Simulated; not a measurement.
Results at the PBE0-D4/def2-TZVP geometry: size of the dipole moment (ωB97M-V/def2-TZVPP) 1.94 D; HOMO energy (PBE/def2-TZVPP) -5.01 eV; HOMO energy (PBE0/def2-TZVPP) -6.27 eV.

Each molecule was computed in one conformer, which needn't be the lowest.

Question: Which molecule gave them?
A. `NC(O)=C=[Se]`
B. `OC1(O)SS1`
C. `O=C=C=C[SiH3]`
D. `NB/N=C/O`

Answer: B. The others give `NB/N=C/O`: 1.04, -5.95, -7.40; `NC(O)=C=[Se]`: 1.54, -4.27, -5.37; `O=C=C=C[SiH3]`: 2.29, -5.43, -6.63.

Wall times of runs on species here: PBE0-D4/def2-TZVP vibrational analysis (3 runs), 2.6 to 3.4 min each. They ran on 2 threads of various Arm Neoverse and Intel Xeon processors. Shared hosts; development build.
